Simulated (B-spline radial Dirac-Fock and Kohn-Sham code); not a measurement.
## How the binding energies of Bh⁹¹⁺ add up

System: Bh⁹¹⁺, 1s2 2s2 2p6 3s2 3p4 (predicted ground configuration); nuclear rms radius 5.9733 fm (A = 270).

The run's input, task.json:

```json
{"items": [{
  "Z": 107,
  "q": 91,
  "cfg": [[1, 0, 2], [2, 0, 2], [2, 1, 6], [3, 0, 2], [3, 1, 4]],
  "A": 270,
  "rrms": 5.9733,
  "do": ["binding"]
}]}
```

Command: `python xray_run.py task.json out`

Method: Dirac-Fock ΔSCF + Breit + QED. Computed with an atomic code on a B-spline grid. Correlation and solid-state effects are left out. Energies are counted from the vacuum level. Subshells whose hole state is unreliable or did not converge are left out.

All terms are in eV, carry their sign (relaxation lowers the binding energy) and add up to the binding energy; ⟨r⟩ is the mean radius of the orbital in the initial state.

| subshell | −ε (Koopmans) | relaxation | Gaunt | retardation | QED | binding energy | ⟨r⟩ (bohr) |
| --- | --- | --- | --- | --- | --- | --- | --- |
| K (1s) | 179682.6 | -45.94 | -901.99 | 84.48 | -446.44 | 178372.7 | 0.011 |
| L1 (2s) | 43119.5 | -9.02 | -117.84 | 9.42 | -84.16 | 42917.9 | 0.044 |
| L2 (2p1/2) | 42182.0 | -13.06 | -191.33 | 11.60 | -15.12 | 41974.1 | 0.034 |
| M1 (3s) | 17014.3 | -1.03 | -30.71 | 3.38 | -21.81 | 16964.2 | 0.110 |
| M2,3 (3p) | 15112.2 | -1.02 | -34.06 | 6.81 | -4.84 | 15079.1 | 0.120 |

For the deepest level, K (1s), the Breit terms make up -0.458 % of the binding energy, QED -0.250 % and orbital relaxation -0.026 %.

Going to the tabulated ground configuration of the next ion removes an electron from M2,3 (3p), computed at 15079.1 eV. NIST lists 14300 ± 300 eV as the ionisation energy of this species (theoretical), -779.05 eV from the computed value. Where a p, d or f shell is open in either ion the computed value averages over both j values and all terms, while the table refers to the lowest levels; that difference holds spin-orbit splitting (largest in heavy or highly charged ions), term energies where several electrons share open shells, and correlation, and it can reach 10 % or more.
